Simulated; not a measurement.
Computed with an electronic-structure code on PBE0-D4/def2-TZVP structures; ΔE is electronic, products minus reactants. CBS: MP2 limit from def2 TZ/QZ plus the TZ coupled-cluster correction, frozen cores. DFT in def2-TZVPP. Each species was taken in one conformer, which may not be the lowest.

Reaction (redistribution): `[SiH3][SiH]1[SiH2]S1` + `CS[SiH2][AlH][NH2]` → `[NH2][AlH][SiH]1[SiH2]S1` + `CS[SiH2][SiH3]`

| level | ΔE (kJ/mol) | difference from CCSD(T)/CBS |
| --- | --- | --- |
| PBE-D4 | -12.6 | 1.9 |
| r2SCAN-D4 | -14.6 | -0.1 |
| PBE0-D4 | -13.4 | 1.1 |
| ωB97X-V | -13.8 | 0.7 |
| ωB97M-V | -14.3 | 0.2 |
| PBE | -13.0 | 1.5 |
| CCSD(T)/def2-TZVPP | -14.7 | -0.2 |
| SCS-MP2/def2-QZVPP | -15.0 | -0.5 |
| HF/CBS(def2) | -14.6 | -0.1 |
| MP2/CBS(def2) | -15.7 | -1.2 |
| CCSD(T)/CBS | -14.5 | 0 |

Largest T1 diagnostic among the species: 0.014.

CCSD(T)/CBS has its own doubt, a few kJ/mol and more with outer-core shells, so smaller differences from it don't rank the levels.

Wall times of runs on species here (10 to 13 atoms): PBE-D4/def2-TZVPP single point (4 runs), 2.8 to 4.9 s each; CCSD(T)/def2-TZVPP single point (4 runs), 2.2 to 9.3 min each. They ran on 2 to 4 threads of Arm Neoverse V1 or Arm Neoverse V2. The hosts were shared with other jobs. The program was a development build.
